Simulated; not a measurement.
Reaction (substitution at a C–Si bond): `NC#C[SiH2][SiH3]` + H–F → `NC#CF` + `[SiH3][SiH3]`

Computed with an electronic-structure code on PBE0-D4/def2-TZVP structures; ΔE is electronic, products minus reactants. CBS: MP2 limit from def2 TZ/QZ plus the TZ coupled-cluster correction, frozen cores. This one scheme is used for every species. Functionals use def2-TZVPP. Each species was taken in one conformer, which may not be the lowest.

`NC#C[SiH2][SiH3]`:

```xyz
12

N     0.452   -1.563    2.785
C     0.522   -0.732    1.744
C     0.556    0.058    0.824
Si    0.543    1.186   -0.584
Si   -1.095    0.456   -2.088
H     1.265   -1.606    3.381
H     0.025   -2.460    2.617
H     1.868    1.206   -1.262
H     0.239    2.578   -0.150
H    -2.433    0.455   -1.437
H    -0.793   -0.927   -2.549
H    -1.149    1.348   -3.279
```

H–F:

```xyz
2

F     0.051   -0.434    0.144
H    -0.051    0.434   -0.144
```

`NC#CF`:

Cartesian coordinates in Å:
```
N 0.178 1.017 -0.517
C -0.132 -0.134 0.124
C -0.465 -1.120 0.708
F -0.820 -2.181 1.335
H 0.262 0.918 -1.519
H 0.977 1.499 -0.131
```

`[SiH3][SiH3]`:

Cartesian coordinates in Å:
```
Si -0.601 -0.880 0.481
Si 0.601 0.880 -0.481
H -0.518 -2.091 -0.378
H -0.048 -1.209 1.822
H -2.032 -0.503 0.636
H 0.050 1.207 -1.824
H 2.032 0.505 -0.633
H 0.515 2.092 0.377
```

| level | ΔE (kJ/mol) |
| --- | --- |
| B2PLYP | 194.3 |
| PBE0 | 185.8 |

Task: What does CCSD(T)/CBS give? (Estimate.)

Result: Computed: +206.9 kJ/mol. The listed levels differ from it by -12.6, -21.1 kJ/mol.

Task: What do rigid-rotor, harmonic-oscillator terms from PBE0-D4/def2-TZVP frequencies (298.15 K, 1 bar) make of the CCSD(T)/CBS value? (Best estimate.)

Result: the program gave: ΔZPE = -2.5 kJ/mol, ΔH = +201.0 kJ/mol, ΔS = -5 J/(mol·K), ΔG = +202.5 kJ/mol.

Largest T1 diagnostic among the species: 0.013.

In def2-TZVPP, CCSD(T) changes the Hartree–Fock value by +14.3 kJ/mol (the triples alone add +3.0 kJ/mol) and MP2 changes it by +30.3 kJ/mol. The D4 term adds +8.0 kJ/mol with B3LYP and +4.7 kJ/mol with PBE0; it sums over pairs of atoms, weighted by their polarisabilities, and B3LYP, whose exchange is more repulsive, gets the larger term.

B3LYP here is the variant with VWN-RPA as its local correlation; programs differ in this.

CCSD(T)/CBS has its own doubt, a few kJ/mol and more with outer-core shells, so smaller differences from it don't rank the levels.

Wall-clock times of runs on species here (2 to 12 atoms): PBE0-D4/def2-TZVPP single point (4 runs), 0.15 to 3.3 s each; CCSD(T)/def2-TZVPP single point (4 runs), 0.25 s to 2.6 min each; PBE0-D4/def2-TZVP relaxation (4 runs), 0.76 to 99 s each; PBE0-D4/def2-TZVP vibrational analysis (4 runs), 1.2 s to 2.7 min each. They ran on 2 to 4 threads of Arm Neoverse V1 or Intel Xeon 6975P-C (where recorded). Some hosts were shared, and the program was a development build.
